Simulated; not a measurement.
Coulomb parameter of the 5f shell of neutral nobelium in the model configuration [Rn] 5f13 7s2 7p1, as a second difference U = [E(n + 0.25) + E(n - 0.25) - 2 E(n)] / (0.25)^2 with all orbitals relaxed. "Bare": the charge of the atom changes with n. "Screened": the 7p shell takes up the change at fixed total charge, which measures U(5f,5f) + U(7p,7p) - 2 U(5f,7p). Method: Dirac Kohn-Sham, PBE, spin-unpolarised, spherical densities, finite nucleus; open shells are shared between the two j in proportion to 2j + 1; Fermi nuclear charge, rms radius 5.9 fm (estimated from 0.836 A^(1/3) + 0.57 fm); computed with a radial shooting solver on a logarithmic mesh with Libxc functionals.

case                      configuration  E - E(n) (eV)
start                 [Rn] 5f13 7s2 7p1          0.000
bare +0.25         [Rn] 5f13.25 7s2 7p1         -2.957
bare -0.25         [Rn] 5f12.75 7s2 7p1          3.742
screened +0.25  [Rn] 5f13.25 7s2 7p0.75         -2.624
screened -0.25  [Rn] 5f12.75 7s2 7p1.25          3.053

U(bare) = 12.562 eV, U(screened by 7p) = 6.861 eV, against the Slater integral F0(5f,5f) = 24.019 eV with frozen orbitals. The step up makes a negative ion, whose loosely bound charge lowers the bare value.

Timing: 5 timed runs behind this took 0.29 to 0.3 s of wall time each (median 0.3 s), on one thread (processor not recorded).
